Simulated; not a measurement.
Program: an electronic-structure code.

`CN[SiH]Cl` radical at its PBE0-D4/def2-TZVP geometry, where that method's forces vanish. The species carries charge 0 and has multiplicity 2.

```
atom    x (Å)    y (Å)    z (Å)
  C1   0.4780  -1.0184  -0.5382
  N2  -0.2591  -0.2412   0.4333
 Si3  -0.0607   1.4218   0.7596
 Cl4  -0.2393   2.4970  -1.0062
  H5  -0.1869  -1.6981  -1.0788
  H6   0.9270  -0.3499  -1.2748
  H7   1.2820  -1.6094  -0.0855
  H8  -0.7575  -0.7903   1.1169
  H9  -1.1836   1.7885   1.6736
```

**Question.** For each bond, give half the difference of the two atoms' forces along it (eV/Å; positive pushes the atoms apart) under PBE-D4, r2SCAN-D4, B3LYP-D4, ωB97M-V in def2-TZVPP. (An estimate is asked.)

**Answer.** The calculation gave: 
```
   bond  length (Å)  PBE-D4  r2SCAN-D4  B3LYP-D4  ωB97M-V
  C1–N2       1.446    0.01       0.21      0.24     0.30
  C1–H5       1.094    0.10      -0.06     -0.09    -0.12
  C1–H6       1.091    0.10      -0.05     -0.09    -0.09
  C1–H7       1.096    0.10      -0.05     -0.08    -0.12
 N2–Si3       1.706    0.23       0.00      0.06    -0.01
  N2–H8       1.009    0.18      -0.02     -0.07    -0.10
Si3–Cl4       2.075    0.20       0.06      0.25     0.10
 Si3–H9       1.494    0.09      -0.03     -0.13    -0.13
```

B3LYP here is the variant with VWN-RPA as its local correlation; programs differ in this.

Wall times of runs on this molecule (9 atoms): PBE-D4/def2-TZVPP single point, 2.6 s; PBE0-D4/def2-TZVPP single point, 3.6 s; r2SCAN-D4/def2-TZVPP single point, 6.5 s; B97M-V/def2-TZVPP single point, 11 s; PBE0-D4/def2-TZVP relaxation, 40 s; PBE0-D4/def2-TZVP vibrational analysis, 1.7 min. They ran on 4 threads of Arm Neoverse V2. The hosts were shared, and the program was a development build.
